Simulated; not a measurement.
Q: U3+, configuration [Rn] 5f3 (the NIST ground configuration). Calculated with a radial shooting solver on a logarithmic mesh with Libxc functionals: non-relativistic Kohn-Sham, PBE, spin-polarised, spherical densities, point nucleus; open shells are filled with parallel spins first (spin-orbit coupling, left out, can overturn this in heavy ions); relativity is left out, which matters for an element this heavy. Some entries of the table are withheld. Estimate them.

| orbital | occ. | eigenvalue (eV) | r(max) (bohr) |
|---|---|---|---|
| 1s down | 1 | -100474.6 | 0.01091 |
| 1s up | 1 | -100474.6 | 0.01091 |
| 2s up | 1 | -17439.33 | 0.05905 |
| 2s down | 1 | -17439.31 | 0.05905 |
| 2p up | 3 | -16872.46 | 0.04570 |
| 2p down | 3 | -16872.45 | 0.04570 |
| 3s up | 1 | -4408.219 | 0.1596 |
| 3s down | 1 | -4407.818 | 0.1596 |
| 3p up | 3 | -4131.107 | 0.1495 |
| 3p down | 3 | -4130.740 | 0.1495 |
| 3d up | 5 | -3613.479 | 0.1166 |
| 3d down | 5 | -3613.214 | 0.1166 |
| 4s up | 1 | -1126.236 | 0.3482 |
| 4s down | 1 | -1126.090 | 0.3482 |
| 4p up | 3 | -998.4672 | 0.3449 |
| 4p down | 3 | -998.3103 | 0.3449 |
| 4d up | 5 | -760.3588 | 0.3324 |
| 4d down | 5 | -760.1665 | 0.3324 |
| 4f up | 7 | -430.7724 | 0.2824 |
| 4f down | 7 | -430.4599 | 0.2825 |
| 5s up | 1 | -263.0698 | 0.7180 |
| 5s down | 1 | -261.5766 | 0.7172 |
| 5p up | 3 | -213.8415 | 0.7405 |
| 5p down | 3 | -212.2418 | 0.7395 |
| 5d up | 5 | -128.0178 | (1) |
| 5d down | 5 | -126.2062 | (2) |
| 6s up | 1 | -58.2098 | 1.535 |
| 6s down | 1 | -56.8240 | 1.543 |
| 6p up | 3 | -44.1334 | 1.675 |
| 6p down | 3 | -43.0097 | 1.687 |
| 5f up | 3 | -32.4815 | 0.9950 |
| 5f down | 0 | -30.6374 | 0.9930 |

A: 
(1) 5d up r(max) (bohr): 0.7975
(2) 5d down r(max) (bohr): 0.7958

Timing: the calculation behind this took 0.26 s (wall time) on one thread (processor not recorded).
